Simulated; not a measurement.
Reactions of CH₈SSi₂, SMILES `[SiH3][SiH2]CS`.

Calculated with an electronic-structure code (gas phase, PBE0-D4/def2-TZVP geometries, no zero-point term in ΔE). CBS: MP2 limit from def2 TZ/QZ plus the TZ coupled-cluster correction, frozen cores. This one scheme is used for every species. DFT in def2-TZVPP. B3LYP here is the variant with VWN-RPA as its local correlation; programs differ in this. def2 core potentials past Kr. For Br, Ge, Sn outer-core shells are correlated without core-valence functions, which leaves a few kJ/mol of doubt a bond. Scalar relativity is left out up to krypton. One conformer a species, not always the lowest.

| reaction | CCSD(T)/CBS(def2) (eV) |
| --- | --- |
| `[SiH3][SiH2]CS` + `C[O][SnH]([OH])[Cl]` → `C[O][SnH]([Cl])[O][SiH3]` + `[SiH3]CS` | -1.10 |
| `[SiH3][SiH2]CS` + `O[SiH2]SS` → `SC[SiH2]SS` + `O[SiH2][SiH3]` | ? |
| `[SiH3][SiH2]CS` + `[GeH3][SiH2][GeH2][GeH3]` → `[SiH3][SiH2][GeH2][GeH2][SiH2][GeH3]` + CH₃SH | -0.43 |
| `[SiH3][SiH2]CS` + `OCF` → `FCO[SiH2][SiH3]` + CH₃SH | ? |
| `[SiH3][SiH2]CS` + `C=CCS` → `SC[SiH2]S` + `C=CC[SiH3]` | ? |
| `[SiH3][SiH2]CS` + `[SH][GeH3]` → `[SiH3][S][GeH3]` + `[SiH3]CS` | -0.65 |
| `[SiH3][SiH2]CS` + `[CH3][AlH][OH]` → `[CH3][AlH][O][SiH2][SiH3]` + CH₃SH | -1.11 |
| `[SiH3][SiH2]CS` + `C=C=C(N)F` → `C=C=C(F)N[SiH3]` + `[SiH3]CS` | -0.52 |
| `[SiH3][SiH2]CS` + `OB(O)Br` → `OB(Br)O[SiH3]` + `[SiH3]CS` | -0.94 |
| `[SiH3][SiH2]CS` + `O=C(O)O` → `O=C(O)O[SiH2][SiH3]` + CH₃SH | -0.88 |

Fill in the missing values. (Estimate.)

The program gave: `[SiH3][SiH2]CS` + `O[SiH2]SS` → `SC[SiH2]SS` + `O[SiH2][SiH3]`: +0.23 eV; `[SiH3][SiH2]CS` + `OCF` → `FCO[SiH2][SiH3]` + CH₃SH: -0.82 eV; `[SiH3][SiH2]CS` + `C=CCS` → `SC[SiH2]S` + `C=CC[SiH3]`: -1.16 eV.

Largest T1 diagnostic: 0.015, for `O=C(O)O[SiH2][SiH3]`.

Wall times of runs on species here (6 to 20 atoms): PBE0-D4/def2-TZVPP single point (25 runs), 0.35 to 8 s each on 2 to 6 threads, plus one NVIDIA H100 GPU for 4 of the runs; PBE0-D4/def2-TZVP vibrational analysis (16 runs), 7.5 s to 5.2 min each on 2 to 4 threads, plus one NVIDIA H100 GPU for 2 of the runs. They ran on various AMD EPYC, Arm Neoverse and Intel Xeon processors (where recorded). Some hosts and some GPUs were shared with other jobs. The program was a development build.
